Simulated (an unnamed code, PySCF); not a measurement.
H₅GeSi (SMILES [SiH2][GeH3]), doublet, geometry from GFN2-xTB, with bond 6-2 at 2.4 times its length. Base run: CASSCF(3,5)/STO-3G in PySCF.

Input for PySCF:
```python
from pyscf import gto, scf, mcscf
import numpy

mol = gto.M(
    atom='''
Si    1.581782   -0.152711    0.230306
Ge   -0.707065    0.067244   -0.070252
H     2.361203    0.959167   -0.320596
H     2.142181   -1.398613   -0.299311
H    -1.507060   -0.337967    1.137327
H    -1.786351    3.454709   -0.657830
H    -1.358429   -0.715129   -1.178565
''',
    basis='sto-3g',
    charge=0,
    spin=1,
    verbose=4,
)

mf = scf.ROHF(mol)
mf.kernel()
mc = mcscf.CASSCF(mf, 5, 3)
mc.fix_spin_(ss=0.75)
mc.kernel()
occ = numpy.linalg.eigvalsh(mc.fcisolver.make_rdm1(mc.ci, mc.ncas, mc.nelecas))[::-1]
ss = mc.fcisolver.spin_square(mc.ci, mc.ncas, mc.nelecas)[0]
print('natural occupations', occ.round(4), ' <S^2>', round(ss, 4))
```

Programs used: unnamed code, PySCF; a row that names a program was run with it.

Each row names what was changed in the base input (with any setting that the change needs).

```json
[
 {"change": "base", "ΔE vs base (kcal/mol)": "0.000", "natural occupations": "1.33 1.00 0.67 0.00 0.00", "<S^2> of the state": "0.75"},
 {"change": "code = unnamed; correction = SC-NEVPT2, all electrons", "ΔE vs base (kcal/mol)": "-37.69", "natural occupations": "-", "<S^2> of the state": "-"},
 {"change": "solver = newton", "ΔE vs base (kcal/mol)": "0.000", "natural occupations": "1.33 1.00 0.67 0.00 0.00", "<S^2> of the state": "0.75"},
 {"change": "active space = 7 electrons, 5 orbitals", "ΔE vs base (kcal/mol)": "0.075", "natural occupations": "2.00 2.00 1.33 1.00 0.67", "<S^2> of the state": "0.75"},
 {"change": "fix_spin_ = off", "ΔE vs base (kcal/mol)": "0.000", "natural occupations": "1.33 1.00 0.67 0.00 0.00", "<S^2> of the state": "0.75"},
 {"change": "conv_tol = 1e-5", "ΔE vs base (kcal/mol)": "0.000", "natural occupations": "1.33 1.00 0.67 0.00 0.00", "<S^2> of the state": "0.75"},
 {"change": "orbitals = fixed (CASCI)", "ΔE vs base (kcal/mol)": "___", "natural occupations": "___", "<S^2> of the state": "0.75"},
 {"change": "active space = 3 electrons, 4 orbitals", "ΔE vs base (kcal/mol)": "0.123", "natural occupations": "1.32 1.00 0.68 0.00", "<S^2> of the state": "0.75"},
 {"change": "active space = 7 electrons, 6 orbitals", "ΔE vs base (kcal/mol)": "___", "natural occupations": "___", "<S^2> of the state": "0.75"},
 {"change": "correction = SC-NEVPT2", "ΔE vs base (kcal/mol)": "-37.73", "natural occupations": "1.33 1.00 0.67 0.00 0.00", "<S^2> of the state": "0.75"},
 {"change": "code = unnamed", "ΔE vs base (kcal/mol)": "-0.051", "natural occupations": "-", "<S^2> of the state": "-"}
]
```

### Question
Fill in the missing entries.

### Answer

- orbitals = fixed (CASCI), ΔE vs base (kcal/mol): 6.67
- orbitals = fixed (CASCI), natural occupations: 1.30 1.00 0.70 0.00 0.00
- active space = 7 electrons, 6 orbitals, ΔE vs base (kcal/mol): -6.17
- active space = 7 electrons, 6 orbitals, natural occupations: 2.00 1.98 1.36 1.00 0.64 0.02

Active orbitals are taken around the Fermi level unless the row says otherwise; CASSCF can end in different local minima, and two programs can end on different orbitals. State-averaged rows give the lowest state.

Open shells are given as the SCF converged; they aren't shown to be the lowest states, and a large step between rows can be another state.

The unnamed code warned in this series: other orbitals give a lower active-space energy.
